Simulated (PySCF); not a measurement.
**Po: electron affinity**

Po⁻ [Xe] 4f14 5d10 6s2 6p5 [6p1/2^2 6p3/2^3, M_J = 3/2] → Po [Xe] 4f14 5d10 6s2 6p4 [6p1/2^2 6p3/2^2, M_J = 2], as a difference of total energies. Calculation: PySCF 2.14, in x2c-SVPall-2c with one added diffuse shell each of s, p type (8s12p7d2f, 93 functions); the two-component X2C-1e Hamiltonian. Correlated levels: [Kr] 4d10 4f14 frozen; the 22 highest virtual spinors dropped. "Screened" scales the spin-orbit matrix elements by Boettger's factors to mimic the two-electron term; Breit and QED terms are absent.

```
                    method  electron affinity (eV)
           GHF (spin-free)                   0.942
          GMP2 (spin-free)                   1.519
 GHF (screened spin-orbit)                   0.503
GMP2 (screened spin-orbit)                   1.099
```

How much does correlation contribute at GMP2 (screened spin-orbit)?

1.099 − (0.503) = 0.596 eV, measured against GHF (screened spin-orbit).

The labels give the starting determinants; with spin-orbit coupling the two ends relaxed to ⟨J²⟩ = 3.76, ⟨L²⟩ = 2.32, ⟨S²⟩ = 1.08 and ⟨J²⟩ = 6.02, ⟨L²⟩ = 2.98, ⟨S²⟩ = 1.88.
